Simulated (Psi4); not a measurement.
thienothiophene (C$_{6}$H$_{4}$S$_{2}$), singlet, at a GFN2-xTB geometry.

The Psi4 input:
```
memory 2 GB

molecule mol {
0 1
  C     2.220031   -0.077972    0.449428
  C     1.634818    0.097874   -0.761832
  C     0.228895    0.090827   -0.649381
  S    -1.091064    0.255870   -1.751773
  C    -2.220031    0.077972   -0.449428
  C    -1.634818   -0.097874    0.761832
  C    -0.228895   -0.090827    0.649381
  S     1.091064   -0.255870    1.751773
  H     3.267548   -0.116520    0.673855
  H     2.171509    0.225438   -1.683494
  H    -3.267548    0.116520   -0.673855
  H    -2.171509   -0.225438    1.683494
}

set basis sto-3g
set reference rks

energy('blyp')
print_variables()
```

Problem. What does this run give for the total energy, dipole moment, nuclear repulsion energy, number of basis functions?

Solution. 
```
Quantity                            Result
-------------------------  ---------------
total energy               -1015.593651 Ha
dipole moment                       0.00 D
nuclear repulsion energy       478.0358 Eh
number of basis functions               52
```
